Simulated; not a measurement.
Reactions of BH3O2S, SMILES `OB(O)S`.

Isolated molecules relaxed with PBE0-D4/def2-TZVP; ΔE leaves out vibrations. CCSD(T)/CBS is the MP2 limit (def2-TZVPP, def2-QZVPP) plus CCSD(T) − MP2 in def2-TZVPP, frozen cores. This one scheme is used for every species. Functionals use def2-TZVPP. Open shells (•) are unrestricted, without spin–orbit coupling. Elements past krypton have def2 core potentials. For Ge, Te, Ti outer-core shells are correlated without core-valence functions, which leaves a few kJ/mol of doubt a bond. Scalar relativity is left out up to krypton. One conformer a species, not always the lowest.

```tsv
reaction	PBE0-D4 (eV)
`OB(O)S` + HCl → `OB(S)Cl` + H₂O	0.29
`OB(O)S` + disilane → `OB(S)[SiH2][SiH3]` + H₂O	1.25
`OB(O)S` + `O[SiH](S)[SiH2][SiH3]` → `OB(S)S` + `O[SiH](O)[SiH2][SiH3]`	0.22
`OB(O)S` + `C[Te]C(F)(F)F` → `OB(O)[Te]C(F)(F)F` + CH₃SH	0.32
`OB(O)S` + ethane → `CCB(O)S` + H₂O	1.18
`OB(O)S` + `OB(O)O[SiH3]` → `OB(O)OB(O)O` + `[SiH3]S`	-0.33
`OB(O)S` + `[SiH3][SiH2][SiH2][GeH3]` → `OB(S)[SiH2][SiH3]` + `O[SiH2][GeH3]`	0.77
`OB(O)S` + `[F][Ti]([F])([SH])[Cl]` → `OB(S)Cl` + `[OH][Ti]([F])([F])[SH]`	0.51
`OB(O)S` + `[SiH3]`• → `OB(O)[S]`• + SiH₄	-0.04
`OB(O)S` + `O=CO[SiH2]F` → `O=COB(O)S` + `O[SiH2]F`	-0.07
```

(1) Give the CCSD(T)/CBS values in the same order. (Estimate.)

Largest T1 diagnostic: 0.025, for `[F][Ti]([F])([SH])[Cl]`, so its coupled-cluster energy is less sure.

Answers

(1) Computed: 0.30, 1.29, 0.17, 0.36, 1.16, -0.28, 0.67, 0.53, -0.11, -0.06 eV.

Wall times of runs on species here (2 to 14 atoms): PBE0-D4/def2-TZVPP single point (27 runs), 0.2 to 7.5 s each on 2 to 8 threads, plus one NVIDIA H100 GPU for one of the runs; PBE0-D4/def2-TZVP vibrational analysis (22 runs), 0.8 s to 3.9 min each on 2 to 8 threads. They ran on various AMD EPYC, Arm Neoverse and Intel Xeon processors (where recorded). Some hosts and some GPUs were shared, and the program was a development build.
